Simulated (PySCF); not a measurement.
PySCF input file for Ge(Cl)3(SH) (Cl3GeHS), SMILES [Cl][Ge]([SH])([Cl])[Cl], PBE0/def2-TZVP. Coordinates come from a B3LYP-D3(BJ)/def2-SVP optimisation. The structure was generated by enumeration, and PubChem lists no compound with its InChIKey, so it may never have been made. One conformer was computed; it need not be the lowest.

```python
import numpy as np
from pyscf import gto, scf, dft, lo
from pyscf.data import radii
from pyscf.prop.polarizability import rks as pol

mol = gto.M(
    atom='''
    S     0.75803042    2.08626783    0.00000004
    Ge    0.00121132    0.00812291    0.00000000
    Cl    0.65426573   -1.09820565   -1.73162116
    Cl   -2.14492969    0.11861673   -0.00000000
    Cl    0.65426572   -1.09820572    1.73162112
    H     2.05152096    1.68229038    0.00000004
    ''',
    basis='def2-TZVP',
    charge=0,
    spin=0,
    symmetry=True,
    max_memory=1600,
    verbose=4,
)
mf = dft.RKS(mol, xc='pbe0').density_fit(auxbasis='def2-universal-jkfit')
mf.grids.level = 3
mf.conv_tol = 1e-10
mf.max_cycle = 100
mf.kernel()
mf.analyze()

# [left out here: the lines that compute and print the populations, bond orders and multipoles]
```

It prints:

```
[...]
MO #128 (A" #48), energy= 1.78879316393073 occ= 0
MO #129 (A" #49), energy= 1.80892435824355 occ= 0
MO #130 (A' #81), energy= 1.81487992487498 occ= 0
MO #131 (A" #50), energy= 1.8156405684537 occ= 0
MO #132 (A" #51), energy= 1.83782772677731 occ= 0
MO #133 (A' #82), energy= 1.84241276630127 occ= 0
MO #134 (A' #83), energy= 1.84373182457767 occ= 0
MO #135 (A" #52), energy= 1.85146857231452 occ= 0
MO #136 (A' #84), energy= 1.87490611010738 occ= 0
MO #137 (A' #85), energy= 1.91643779403771 occ= 0
MO #138 (A' #86), energy= 1.92534159469327 occ= 0
MO #139 (A' #87), energy= 1.93624016497499 occ= 0
MO #140 (A" #53), energy= 1.94185108333455 occ= 0
MO #141 (A' #88), energy= 1.98382516818337 occ= 0
MO #142 (A" #54), energy= 1.98794958277743 occ= 0
MO #143 (A" #55), energy= 2.05165566534233 occ= 0
MO #144 (A" #56), energy= 2.07324200855117 occ= 0
MO #145 (A' #89), energy= 2.07369744474569 occ= 0
MO #146 (A" #57), energy= 2.07509460434482 occ= 0
MO #147 (A' #90), energy= 2.07517456927683 occ= 0
MO #148 (A" #58), energy= 2.07553362417088 occ= 0
MO #149 (A' #91), energy= 2.08080765893435 occ= 0
MO #150 (A' #92), energy= 2.1017378095451 occ= 0
MO #151 (A' #93), energy= 2.11204849732362 occ= 0
MO #152 (A" #59), energy= 2.1171429185071 occ= 0
MO #153 (A" #60), energy= 2.1345598139409 occ= 0
MO #154 (A' #94), energy= 2.14958109468819 occ= 0
MO #155 (A" #61), energy= 2.15241048664496 occ= 0
MO #156 (A' #95), energy= 2.16013318627909 occ= 0
MO #157 (A" #62), energy= 2.19722242874951 occ= 0
MO #158 (A' #96), energy= 2.19899399911782 occ= 0
MO #159 (A' #97), energy= 2.2070122542827 occ= 0
MO #160 (A' #98), energy= 2.21485050441897 occ= 0
MO #161 (A" #63), energy= 2.24439805136914 occ= 0
MO #162 (A' #99), energy= 2.24513913209919 occ= 0
MO #163 (A" #64), energy= 2.26256620305851 occ= 0
MO #164 (A' #100), energy= 2.29579579555742 occ= 0
MO #165 (A" #65), energy= 2.30423907674708 occ= 0
MO #166 (A' #101), energy= 2.32198607692523 occ= 0
MO #167 (A' #102), energy= 2.35856928352254 occ= 0
MO #168 (A" #66), energy= 2.36446119508599 occ= 0
MO #169 (A' #103), energy= 2.42285063697724 occ= 0
MO #170 (A" #67), energy= 2.42722004226445 occ= 0
MO #171 (A' #104), energy= 2.45625971381995 occ= 0
MO #172 (A" #68), energy= 2.47648252940907 occ= 0
MO #173 (A' #105), energy= 2.58909200752584 occ= 0
MO #174 (A' #106), energy= 2.63401164906973 occ= 0
MO #175 (A" #69), energy= 2.75969232983878 occ= 0
MO #176 (A' #107), energy= 2.76875496138429 occ= 0
MO #177 (A" #70), energy= 2.84058640744396 occ= 0
MO #178 (A' #108), energy= 2.86475502066254 occ= 0
MO #179 (A' #109), energy= 2.88200577529413 occ= 0
MO #180 (A" #71), energy= 2.90621580827483 occ= 0
MO #181 (A' #110), energy= 2.92483380172104 occ= 0
MO #182 (A' #111), energy= 2.94705248330294 occ= 0
MO #183 (A' #112), energy= 4.64460534928975 occ= 0
MO #184 (A" #72), energy= 4.69781281167014 occ= 0
MO #185 (A' #113), energy= 4.70330797341995 occ= 0
MO #186 (A' #114), energy= 5.58113705965522 occ= 0
MO #187 (A" #73), energy= 8.86263698875683 occ= 0
MO #188 (A' #115), energy= 8.93845262303024 occ= 0
MO #189 (A' #116), energy= 9.14951801984078 occ= 0
MO #190 (A" #74), energy= 10.7358062600934 occ= 0
MO #191 (A' #117), energy= 10.7442346611977 occ= 0
MO #192 (A" #75), energy= 10.7504788804665 occ= 0
MO #193 (A' #118), energy= 10.7512157582099 occ= 0
MO #194 (A" #76), energy= 10.7525260875058 occ= 0
MO #195 (A' #119), energy= 10.7574621023499 occ= 0
MO #196 (A' #120), energy= 10.9900703318394 occ= 0
MO #197 (A" #77), energy= 11.0426705232967 occ= 0
MO #198 (A' #121), energy= 11.0475975880632 occ= 0
MO #199 (A' #122), energy= 18.8176782256539 occ= 0
MO #200 (A" #78), energy= 25.096822977971 occ= 0
MO #201 (A' #123), energy= 25.1197010188677 occ= 0
MO #202 (A' #124), energy= 25.1374296941224 occ= 0
 ** Mulliken pop on meta-lowdin orthogonal AOs  **
 ** Mulliken pop  **
pop of  0 S 1s            1.99999
pop of  0 S 2s            1.99975
pop of  0 S 3s            1.73774
pop of  0 S 4s            0.00223
pop of  0 S 5s            0.00017
pop of  0 S 2px           1.99988
pop of  0 S 2py           1.99989
pop of  0 S 2pz           1.99994
pop of  0 S 3px           1.14643
pop of  0 S 3py           1.38691
pop of  0 S 3pz           1.90036
pop of  0 S 4px           0.01113
pop of  0 S 4py           0.00231
pop of  0 S 4pz           0.00145
pop of  0 S 5px           0.00026
pop of  0 S 5py           0.00039
pop of  0 S 5pz           0.00024
pop of  0 S 6px           0.00035
pop of  0 S 6py           0.00019
pop of  0 S 6pz           0.00012
pop of  0 S 3dxy          0.00843
pop of  0 S 3dyz          0.00504
pop of  0 S 3dz^2         0.00777
pop of  0 S 3dxz          0.00034
pop of  0 S 3dx2-y2       0.00990
pop of  0 S 4dxy          0.00015
pop of  0 S 4dyz          0.00044
pop of  0 S 4dz^2         0.00022
pop of  0 S 4dxz          0.00004
pop of  0 S 4dx2-y2       0.00086
pop of  0 S 4f-3          0.00005
pop of  0 S 4f-2          0.00003
pop of  0 S 4f-1          0.00060
pop of  0 S 4f+0          0.00055
pop of  0 S 4f+1          0.00036
pop of  0 S 4f+2          0.00003
pop of  0 S 4f+3          0.00036
pop of  1 Ge 1s           1.99998
pop of  1 Ge 2s           1.99969
pop of  1 Ge 3s           1.99900
pop of  1 Ge 4s           1.08488
pop of  1 Ge 5s           0.00831
pop of  1 Ge 6s           0.00120
pop of  1 Ge 2px          1.99995
pop of  1 Ge 2py          1.99995
pop of  1 Ge 2pz          1.99995
pop of  1 Ge 3px          1.99980
pop of  1 Ge 3py          1.99981
pop of  1 Ge 3pz          1.99980
pop of  1 Ge 4px          0.61633
pop of  1 Ge 4py          0.67911
pop of  1 Ge 4pz          0.62968
pop of  1 Ge 5px          0.01327
pop of  1 Ge 5py          0.01405
pop of  1 Ge 5pz          0.01412
pop of  1 Ge 6px          0.00045
pop of  1 Ge 6py          0.00052
pop of  1 Ge 6pz          0.00047
pop of  1 Ge 3dxy         1.99955
pop of  1 Ge 3dyz         1.99953
pop of  1 Ge 3dz^2        1.99953
pop of  1 Ge 3dxz         1.99960
pop of  1 Ge 3dx2-y2      1.99946
pop of  1 Ge 4dxy         0.00582
pop of  1 Ge 4dyz         0.00716
pop of  1 Ge 4dz^2        0.00658
pop of  1 Ge 4dxz         0.00667
pop of  1 Ge 4dx2-y2      0.00609
pop of  1 Ge 5dxy         0.00324
pop of  1 Ge 5dyz         0.00284
pop of  1 Ge 5dz^2        0.00285
pop of  1 Ge 5dxz         0.00404
pop of  1 Ge 5dx2-y2      0.00217
pop of  1 Ge 6dxy         0.00054
pop of  1 Ge 6dyz         0.00102
pop of  1 Ge 6dz^2        0.00083
pop of  1 Ge 6dxz         0.00050
pop of  1 Ge 6dx2-y2      0.00139
pop of  1 Ge 4f-3         0.00134
pop of  1 Ge 4f-2         0.00074
pop of  1 Ge 4f-1         0.00191
pop of  1 Ge 4f+0         0.00172
pop of  1 Ge 4f+1         0.00100
pop of  1 Ge 4f+2         0.00160
pop of  1 Ge 4f+3         0.00130
pop of  2 Cl 1s           1.99999
pop of  2 Cl 2s           1.99975
pop of  2 Cl 3s           1.88317
pop of  2 Cl 4s           0.00163
pop of  2 Cl 5s           0.00017
pop of  2 Cl 2px          1.99994
pop of  2 Cl 2py          1.99994
pop of  2 Cl 2pz          1.99993
pop of  2 Cl 3px          1.88808
pop of  2 Cl 3py          1.82026
pop of  2 Cl 3pz          1.64477
pop of  2 Cl 4px          0.00150
pop of  2 Cl 4py          0.00175
pop of  2 Cl 4pz          0.00189
pop of  2 Cl 5px          0.00017
pop of  2 Cl 5py          0.00023
pop of  2 Cl 5pz          0.00033
pop of  2 Cl 6px          0.00011
pop of  2 Cl 6py          0.00012
pop of  2 Cl 6pz          0.00012
pop of  2 Cl 3dxy         0.00165
pop of  2 Cl 3dyz         0.00606
pop of  2 Cl 3dz^2        0.00449
pop of  2 Cl 3dxz         0.00355
pop of  2 Cl 3dx2-y2      0.00134
pop of  2 Cl 4dxy         0.00013
pop of  2 Cl 4dyz         0.00031
pop of  2 Cl 4dz^2        0.00032
pop of  2 Cl 4dxz         0.00026
pop of  2 Cl 4dx2-y2      0.00015
pop of  2 Cl 4f-3         0.00004
pop of  2 Cl 4f-2         0.00025
pop of  2 Cl 4f-1         0.00039
pop of  2 Cl 4f+0         0.00021
pop of  2 Cl 4f+1         0.00020
pop of  2 Cl 4f+2         0.00019
pop of  2 Cl 4f+3         0.00004
pop of  3 Cl 1s           1.99999
pop of  3 Cl 2s           1.99975
pop of  3 Cl 3s           1.87944
pop of  3 Cl 4s           0.00150
pop of  3 Cl 5s           0.00017
pop of  3 Cl 2px          1.99992
pop of  3 Cl 2py          1.99994
pop of  3 Cl 2pz          1.99994
pop of  3 Cl 3px          1.48543
pop of  3 Cl 3py          1.93260
pop of  3 Cl 3pz          1.93069
pop of  3 Cl 4px          0.00226
pop of  3 Cl 4py          0.00174
pop of  3 Cl 4pz          0.00134
pop of  3 Cl 5px          0.00036
pop of  3 Cl 5py          0.00015
pop of  3 Cl 5pz          0.00015
pop of  3 Cl 6px          0.00012
pop of  3 Cl 6py          0.00014
pop of  3 Cl 6pz          0.00010
pop of  3 Cl 3dxy         0.00337
pop of  3 Cl 3dyz         0.00013
pop of  3 Cl 3dz^2        0.00273
pop of  3 Cl 3dxz         0.00340
pop of  3 Cl 3dx2-y2      0.00778
pop of  3 Cl 4dxy         0.00037
pop of  3 Cl 4dyz         0.00002
pop of  3 Cl 4dz^2        0.00012
pop of  3 Cl 4dxz         0.00036
pop of  3 Cl 4dx2-y2      0.00028
pop of  3 Cl 4f-3         0.00029
pop of  3 Cl 4f-2         0.00001
pop of  3 Cl 4f-1         0.00002
pop of  3 Cl 4f+0         0.00012
pop of  3 Cl 4f+1         0.00027
pop of  3 Cl 4f+2         0.00019
pop of  3 Cl 4f+3         0.00043
pop of  4 Cl 1s           1.99999
pop of  4 Cl 2s           1.99975
pop of  4 Cl 3s           1.88317
pop of  4 Cl 4s           0.00163
pop of  4 Cl 5s           0.00017
pop of  4 Cl 2px          1.99994
pop of  4 Cl 2py          1.99994
pop of  4 Cl 2pz          1.99993
pop of  4 Cl 3px          1.88808
pop of  4 Cl 3py          1.82026
pop of  4 Cl 3pz          1.64477
pop of  4 Cl 4px          0.00150
pop of  4 Cl 4py          0.00175
pop of  4 Cl 4pz          0.00189
pop of  4 Cl 5px          0.00017
pop of  4 Cl 5py          0.00023
pop of  4 Cl 5pz          0.00033
pop of  4 Cl 6px          0.00011
pop of  4 Cl 6py          0.00012
pop of  4 Cl 6pz          0.00012
pop of  4 Cl 3dxy         0.00165
pop of  4 Cl 3dyz         0.00606
pop of  4 Cl 3dz^2        0.00449
pop of  4 Cl 3dxz         0.00355
pop of  4 Cl 3dx2-y2      0.00134
pop of  4 Cl 4dxy         0.00013
pop of  4 Cl 4dyz         0.00031
pop of  4 Cl 4dz^2        0.00032
pop of  4 Cl 4dxz         0.00026
pop of  4 Cl 4dx2-y2      0.00015
pop of  4 Cl 4f-3         0.00004
pop of  4 Cl 4f-2         0.00025
pop of  4 Cl 4f-1         0.00039
pop of  4 Cl 4f+0         0.00021
pop of  4 Cl 4f+1         0.00020
pop of  4 Cl 4f+2         0.00019
pop of  4 Cl 4f+3         0.00004
pop of  5 H 1s            0.85725
pop of  5 H 2s            0.00911
pop of  5 H 3s            0.00134
pop of  5 H 2px           0.00402
pop of  5 H 2py           0.00068
pop of  5 H 2pz           0.00094
 [note: PySCF takes these on meta-Lowdin orbitals]
 ** Mulliken atomic charges  **
charge of    0S =     -0.22488
charge of    1Ge =      0.88068
charge of    2Cl =     -0.26340
charge of    3Cl =     -0.25565
charge of    4Cl =     -0.26340
charge of    5H =      0.12666
Dipole moment(X, Y, Z, Debye):  1.19358,  0.92984,  0.00000
Mulliken charges [-0.2835  0.8552 -0.2551 -0.2539 -0.2551  0.1925] spin [0. 0. 0. 0. 0. 0.]
lowdin charges [ 0.1166 -0.5884  0.131   0.1428  0.131   0.0669] spin [0. 0. 0. 0. 0. 0.]
meta_lowdin charges [-0.2249  0.8807 -0.2634 -0.2557 -0.2634  0.1267] spin [0. 0. 0. 0. 0. 0.]
IAO charges [-0.2295  0.9186 -0.2727 -0.2657 -0.2727  0.1221] spin [0. 0. 0. 0. 0. 0.]
bond order S1-Ge2: Mayer 1.084, Wiberg (Lowdin) 1.581
bond order Ge2-Cl3: Mayer 1.038, Wiberg (Lowdin) 1.681
bond order Ge2-Cl4: Mayer 1.048, Wiberg (Lowdin) 1.700
bond order Ge2-Cl5: Mayer 1.038, Wiberg (Lowdin) 1.681
bond order S1-H6: Mayer 0.927, Wiberg (Lowdin) 1.011
dipole / D [1.1936 0.9298 0.    ] traceless quadrupole (Buckingham) / D A [[ 4.4179  3.2074  0.    ]
 [ 3.2074 -0.6256  0.    ]
 [ 0.      0.     -3.7922]]
ESP charges [-0.1125 -0.0661 -0.0318  0.0268 -0.0318  0.2154]
Isotropic polarizability 83.1887879259
Polarizability anisotropy 7.3333890939
 [note: in bohr^3, from the diagonal elements only; the xy element, 1.61, is left out, so the full anisotropy is larger]
```

The calculation finished and met its thresholds.

Cost: very roughly 60 core-seconds.
